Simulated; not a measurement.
**Nudged elastic band run: BCl2H4N**

The input (input.yaml):

```yaml
crystal:
  periodic: [false, false, false]
  atoms:
    - { symbol: B, position_ang: [0.099787, -0.703309, 0.157643] }
    - { symbol: "N", position_ang: [0.017884, -0.273556, 1.486571] }
    - { symbol: H, position_ang: [-0.855587, -0.278276, 2.008899] }
    - { symbol: H, position_ang: [0.830321, 0.052055, 2.005927] }
    - { symbol: Cl, position_ang: [1.660978, -0.674532, -0.690917] }
    - { symbol: Cl, position_ang: [-1.359657, -1.266284, -0.685743] }
    - { symbol: H, position_ang: [-0.665323, 3.166445, 1.25383] }
    - { symbol: H, position_ang: [-0.518803, 2.431258, 1.194191] }
basis:
  gaussian: { orbitals: "6-31G*" }
hamiltonian:
  xc: pbe
  dispersion: d4
neb:
  order_check: false
  images: 7
  f_tol: 0.05
  max_iterations: 60
  final_atoms:
    - { symbol: B, position_ang: [-0.01855788, 0.44465936, 0.05536671] }
    - { symbol: "N", position_ang: [-0.1694835, 0.33130336, 1.68290292] }
    - { symbol: H, position_ang: [-0.29263652, -0.65652441, 1.95181424] }
    - { symbol: H, position_ang: [0.67323777, 0.68981375, 2.15429291] }
    - { symbol: Cl, position_ang: [1.4970653, -0.55188907, -0.32135761] }
    - { symbol: Cl, position_ang: [-1.59793853, -0.27675857, -0.59059249] }
    - { symbol: H, position_ang: [0.10853676, 1.61453562, -0.21405775] }
    - { symbol: H, position_ang: [-0.9906234, 0.85866095, 2.01203207] }
  initial_path:
    images:
      - { positions_ang: [[0.099787, -0.703309, 0.157643], [0.017884, -0.273556, 1.486571], [-0.855587, -0.278276, 2.008899], [0.830321, 0.052055, 2.005927], [1.660978, -0.674532, -0.690917], [-1.359657, -1.266284, -0.685743], [-0.665323, 3.166445, 1.25383], [-0.518803, 2.431258, 1.194191]] }
      - { positions_ang: [[0.07786807, -0.55777865, 0.1323086], [0.01022171, -0.16480407, 1.59867843], [-0.8656017, -0.21691147, 2.12881107], [0.83680002, 0.16739234, 2.11183735], [1.65446828, -0.56856243, -0.72900652], [-1.41633371, -1.01681564, -0.73512175], [-0.60707978, 2.69413719, 1.01916399], [-0.4807429, 2.11714373, 1.20372983]] }
      - { positions_ang: [[0.05594914, -0.4122483, 0.10697419], [0.00255943, -0.05605213, 1.71078586], [-0.87561639, -0.15554694, 2.24872314], [0.84327903, 0.28272968, 2.21774771], [1.64795855, -0.46259285, -0.76709604], [-1.47301042, -0.76734727, -0.7845005], [-0.54883655, 2.22182938, 0.78449798], [-0.44268279, 1.80302945, 1.21326866]] }
      - { positions_ang: [[0.03403021, -0.26671796, 0.08163979], [-0.00510286, 0.0526998, 1.82289329], [-0.88563109, -0.09418241, 2.36863521], [0.84975805, 0.39806702, 2.32365806], [1.64144883, -0.35662328, -0.80518556], [-1.52968713, -0.51787891, -0.83387925], [-0.49059333, 1.74952157, 0.54983197], [-0.40462269, 1.48891518, 1.22280749]] }
      - { positions_ang: [[0.01211128, -0.12118761, 0.05630539], [-0.01276514, 0.16145173, 1.93500072], [-0.89564578, -0.03281789, 2.48854728], [0.85623707, 0.51340436, 2.42956841], [1.6349391, -0.25065371, -0.84327508], [-1.58636383, -0.26841054, -0.883258], [-0.43235011, 1.27721376, 0.31516596], [-0.36656259, 1.1748009, 1.23234632]] }
      - { positions_ang: [[0.00444399, 0.02027414, 0.05607072], [-0.05194473, 0.20391464, 1.87197627], [-0.74489346, -0.18874452, 2.35436402], [0.81048725, 0.55750671, 2.36074954], [1.60047065, -0.32596255, -0.71279572], [-1.58925751, -0.27049755, -0.81009162], [-0.29712839, 1.36154422, 0.18286003], [-0.52257779, 1.09576591, 1.42726776]] }
      - { positions_ang: [[-0.0032233, 0.16173588, 0.05583605], [-0.09112432, 0.24637755, 1.80895182], [-0.59414115, -0.34467115, 2.22018076], [0.76473742, 0.60160906, 2.29193066], [1.5660022, -0.40127139, -0.58231635], [-1.59215118, -0.27258456, -0.73692524], [-0.16190668, 1.44587469, 0.05055411], [-0.67859299, 1.01673093, 1.6221892]] }
      - { positions_ang: [[-0.01089059, 0.30319762, 0.05560138], [-0.13030391, 0.28884046, 1.74592737], [-0.44338883, -0.50059778, 2.0859975], [0.7189876, 0.6457114, 2.22311179], [1.53153375, -0.47658023, -0.45183698], [-1.59504486, -0.27467156, -0.66375887], [-0.02668496, 1.53020515, -0.08175182], [-0.8346082, 0.93769594, 1.81711064]] }
      - { positions_ang: [[-0.01855788, 0.44465936, 0.05536671], [-0.1694835, 0.33130336, 1.68290292], [-0.29263652, -0.65652441, 1.95181424], [0.67323777, 0.68981375, 2.15429291], [1.4970653, -0.55188907, -0.32135761], [-1.59793853, -0.27675857, -0.59059249], [0.10853676, 1.61453562, -0.21405775], [-0.9906234, 0.85866095, 2.01203207]] }
```

Run as:

```bash
$ dft run input.yaml --threads 1 --pin off --max-ram 2048MiB --backend cpu --events-out ev --progress --plain --runs-dir out
```

Output, in part (warnings, iteration lines, the closing report on the highest movable image, with atoms numbered from 0):

```
NEB end point (image 0): max|allowed force component| = 2.811e-2 eV/Å (the criterion of neb.relax_end_points is 1.000e-2)
NEB end point (image 8): max|allowed force component| = 2.333e-2 eV/Å (the criterion of neb.relax_end_points is 1.000e-2)
NEB iter   1: max|band force component| = 7.418e0 eV/Å  barrier→ = 3.9581 eV  barrier← = 4.1471 eV  Δτ_max = 0.2000 Å  (234 SCF iters)
NEB iter   2: max|band force component| = 2.664e0 eV/Å  barrier→ = 2.7238 eV  barrier← = 2.9129 eV  Δτ_max = 0.2000 Å  (238 SCF iters)
NEB iter   3: max|band force component| = 1.221e1 eV/Å  barrier→ = 2.6536 eV  barrier← = 2.8426 eV  Δτ_max = 0.1002 Å  (207 SCF iters)
NEB iter   4: max|band force component| = 3.970e0 eV/Å  barrier→ = 2.2048 eV  barrier← = 2.3939 eV  Δτ_max = 0.2000 Å  (189 SCF iters)
NEB iter   5: max|band force component| = 2.092e0 eV/Å  barrier→ = 1.5582 eV  barrier← = 1.7472 eV  Δτ_max = 0.1155 Å  (193 SCF iters)
NEB iter   6: max|band force component| = 6.533e-1 eV/Å  barrier→ = 1.3561 eV  barrier← = 1.5451 eV  Δτ_max = 0.1962 Å  (195 SCF iters)
NEB iter   7: max|band force component| = 7.060e-1 eV/Å  barrier→ = 1.6918 eV  barrier← = 1.8808 eV  Δτ_max = 0.1003 Å  (197 SCF iters)
NEB iter   8: max|band force component| = 6.196e-1 eV/Å  barrier→ = 1.8035 eV  barrier← = 1.9925 eV  CI = image 4  Δτ_max = 0.0994 Å  (190 SCF iters)
NEB iter   9: max|band force component| = 6.176e-1 eV/Å  barrier→ = 1.7952 eV  barrier← = 1.9843 eV  CI = image 4  Δτ_max = 0.0993 Å  (199 SCF iters)
NEB iter  10: max|band force component| = 5.004e-1 eV/Å  barrier→ = 1.7631 eV  barrier← = 1.9521 eV  CI = image 4  Δτ_max = 0.1007 Å  (187 SCF iters)
NEB iter  11: max|band force component| = 3.077e-1 eV/Å  barrier→ = 1.7500 eV  barrier← = 1.9390 eV  CI = image 4  Δτ_max = 0.0990 Å  (184 SCF iters)
NEB iter  12: max|band force component| = 5.068e-1 eV/Å  barrier→ = 1.7518 eV  barrier← = 1.9408 eV  CI = image 4  Δτ_max = 0.0357 Å  (193 SCF iters)
NEB iter  13: max|band force component| = 2.354e-1 eV/Å  barrier→ = 1.7470 eV  barrier← = 1.9361 eV  CI = image 4  Δτ_max = 0.0106 Å  (188 SCF iters)
NEB iter  14: max|band force component| = 7.889e-2 eV/Å  barrier→ = 1.7459 eV  barrier← = 1.9350 eV  CI = image 4  Δτ_max = 0.0086 Å  (178 SCF iters)
NEB iter  15: max|band force component| = 6.555e-2 eV/Å  barrier→ = 1.7456 eV  barrier← = 1.9346 eV  CI = image 4  Δτ_max = 0.0048 Å  (154 SCF iters)
NEB iter  16: max|band force component| = 2.633e-2 eV/Å  barrier→ = 1.7456 eV  barrier← = 1.9347 eV  CI = image 4  Δτ_max = 0.0000 Å  (352 SCF iters)
Total energy: -27263.70935643 eV, -1001.9228388429 hartree
Atom 0 at    -0.083559     0.184194     0.262839 Å, force    -0.013132    -0.001265     0.003658 eV/Å
Atom 1 at    -0.077686     0.215711     1.808485 Å, force     0.006817     0.022040    -0.012461 eV/Å
Atom 2 at    -0.861937    -0.236235     2.281869 Å, force     0.009583    -0.002050     0.001425 eV/Å
Atom 3 at     0.820498     0.051730     2.266481 Å, force    -0.009998    -0.011978     0.009143 eV/Å
Atom 4 at     1.538475    -0.117005    -0.488519 Å, force    -0.000235     0.001392     0.001729 eV/Å
Atom 5 at    -1.546212    -0.606408    -0.460865 Å, force     0.007807     0.003503     0.003705 eV/Å
Atom 6 at    -0.304294     1.562065     0.040121 Å, force    -0.002030     0.007398     0.004238 eV/Å
Atom 7 at    -0.275685     1.399748     1.019991 Å, force     0.001188    -0.019041    -0.011437 eV/Å
Dipole moment:    -0.025764     0.211515     0.702423 e Å
```

The forces met the threshold. The profile has 2 maxima (images 4, 6) with wells between them (image 5): this band takes more than one step, which may be the mechanism or a detour left from its start path. Neighbouring images differ by up to 1.7 eV, so the band resolves the path poorly. A vibrational analysis at the climbing image gives one clearly imaginary mode, 1290i cm⁻¹: a first-order saddle point. The orbitals stay closed-shell, which can raise the energy where a bond breaks towards radicals; this wasn't checked here.

Final band (atoms are numbered from 1 in the order of the input):

| image | path coordinate (Å) | energy (eV) | H7–H8 (Å) | B1–H7 (Å) | N2–H8 (Å) |
| --- | --- | --- | --- | --- | --- |
| 0 | 0.00 | 0.00 | 0.75 | 4.09 | 2.77 |
| 1 | 0.82 | 0.00 | 0.75 | 3.70 | 2.84 |
| 2 | 1.65 | 0.03 | 0.75 | 3.04 | 2.73 |
| 3 | 2.47 | 0.38 | 0.76 | 2.25 | 2.16 |
| 4 | 3.29 | 1.75 | 0.99 | 1.41 | 1.44 |
| 5 | 4.18 | 0.07 | 1.98 | 1.21 | 1.03 |
| 6 | 5.06 | 0.15 | 2.97 | 1.21 | 1.04 |
| 7 | 5.95 | -0.12 | 2.47 | 1.21 | 1.03 |
| 8 | 6.83 | -0.19 | 2.60 | 1.21 | 1.03 |

The run took 3.7 min on 1 thread of Intel(R) Xeon(R) Platinum 8488C (Sapphire Rapids) (shared host), peak memory 0.12 GiB.
